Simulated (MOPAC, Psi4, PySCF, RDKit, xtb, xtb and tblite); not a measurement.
Two geometries of C₈H₁₂S, SMILES CCCCc1sccc1, singlet, relaxed at GFN2-xTB with one dihedral held; other torsions can differ between them too.

Structure A

```
21

C     -2.8681     1.0014     0.0401
C     -1.5783     0.3005     0.4515
C     -1.2224    -0.8768    -0.4664
C     -0.1541    -0.5212    -1.5105
C     -0.6145     0.5415    -2.4463
C     -0.2246     1.8416    -2.5159
C     -0.9060     2.5786    -3.5131
C     -1.8074     1.8269    -4.1896
S     -1.8422     0.2009    -3.6264
H     -3.7034     0.3049     0.0624
H     -3.0878     1.8217     0.7200
H     -2.7848     1.4064    -0.9653
H     -0.7594     1.0220     0.4549
H     -1.6966    -0.0631     1.4748
H     -2.1190    -1.2277    -0.9800
H     -0.8375    -1.7057     0.1314
H      0.7504    -0.1774    -1.0038
H      0.0941    -1.4229    -2.0770
H      0.5294     2.2668    -1.8771
H     -0.7285     3.6207    -3.7113
H     -2.4599     2.1184    -4.9884
```

Structure B

```
21

C     -2.8951     0.9690     0.0055
C     -1.5799     0.3279     0.4331
C     -1.1992    -0.8683    -0.4548
C      0.1469    -0.6710    -1.1652
C      0.1230     0.5122    -2.0696
C      0.8122     1.6786    -1.9620
C      0.5163     2.6027    -2.9918
C     -0.3993     2.1262    -3.8689
S     -0.9181     0.5377    -3.4587
H     -3.7092     0.2497     0.0648
H     -3.1357     1.8127     0.6488
H     -2.8267     1.3283    -1.0190
H     -0.7919     1.0819     0.3862
H     -1.6625     0.0082     1.4736
H     -1.9687    -1.0198    -1.2142
H     -1.1431    -1.7803     0.1418
H      0.9384    -0.5327    -0.4252
H      0.3748    -1.5709    -1.7436
H      1.5180     1.8764    -1.1741
H      0.9675     3.5759    -3.0683
H     -0.8095     2.6030    -4.7367
```

### Question
Which is lower in energy at the level Psi4 1.11 with B3LYP-D3(BJ)/def2-SVP // GFN2-xTB, and by how much?

### Answer
A is lower, by 3.80 kJ/mol (dihedral C1–C2–C3–C4: 100° in A, 120° in B).

E(B) − E(A) in kJ/mol at the other levels, on the same two geometries: GFN2-xTB (xtb and tblite) 2.62; MMFF94 // GFN2-xTB (RDKit) 4.70; B3LYP/def2-SVP // GFN2-xTB (Psi4) 2.00; PBE/def2-SVP // GFN2-xTB (Psi4) 2.44; PBE-D3(BJ)/def2-SVP // GFN2-xTB (Psi4) 3.54; UFF // GFN2-xTB (RDKit) 6.20; PM7, restricted, heats of formation // GFN2-xTB (MOPAC) 1.08; AM1, restricted, heats of formation // GFN2-xTB (MOPAC) -0.64; GFN1-xTB // GFN2-xTB (xtb) 1.82; restricted B3LYP/6-31G*, spherical d, density fitting // GFN2-xTB (PySCF) 1.94; restricted MP2 (frozen core)/3-21G // GFN2-xTB (PySCF) 3.41; restricted MP2 (frozen core)/6-31G*, spherical d // GFN2-xTB (PySCF) 3.20; restricted LDA (SVWN5)/6-31G*, spherical d, density fitting // GFN2-xTB (PySCF) 3.32.
